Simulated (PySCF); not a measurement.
**CH$_{5}$BSi (charge 0, multiplicity 1)**

Computed with PySCF with PBE0-D3(BJ)/def2-TZVP. In this run the bonds changed from the drawn structure B[C][SiH3].

The HOMO is -7.09 eV. The dipole moment comes out as 0.78 D and the LUMO comes out as -1.28 eV. The HOMO–LUMO gap is 5.80 eV and the total energy is -355.2106 Ha. The cost is around 16 core-seconds (rough).

```xyz
8

B      1.4508    -0.4946     0.4033
C      0.8311     0.2435    -0.5625
Si    -0.9502     0.1807    -0.0485
H      1.8808    -1.1452     1.2820
H      1.1304     0.7842    -1.4472
H     -1.5008     1.5306     0.2490
H     -1.8126    -0.4639    -1.0754
H     -1.0295    -0.6354     1.1993
```
Charge 0, spin multiplicity 1.
